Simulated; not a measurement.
CH₄S, charge +1, doublet, geometry from GFN2-xTB (a state made from the parent by changing its charge; the spin is typed, not shown lowest).

Input for the program:
Input:
```yaml
crystal:
  periodic: [false, false, false]
  atoms:
    - {symbol: C, position_ang: [-1.02943993, -0.44430689, 0.04872881]}
    - {symbol: S, position_ang: [0.55907768, 0.33245669, -0.03583469]}
    - {symbol: H, position_ang: [-1.13665527, -0.99947606, 0.98682976]}
    - {symbol: H, position_ang: [-1.80491537, 0.31648919, -0.02717459]}
    - {symbol: H, position_ang: [-1.14183024, -1.17864672, -0.75616545]}
    - {symbol: H, position_ang: [1.31479765, -0.79183217, 0.07749249]}
basis:
  gaussian:
    orbitals: def2-SVP
hamiltonian:
  xc: lc_wpbe
total_charge: 1
magnetization: {spin_polarized: true, initial_magnetization: 1}
```

### Question
What is the computed <S^2> (LC-WPBE/def2-SVP)?

### Answer
0.755

### Question
What is the computed total energy (LC-WPBE/def2-SVP)?

### Answer
-438.0596 Eh

### Question
Predict the number of basis functions from LC-WPBE/def2-SVP.

### Answer
52
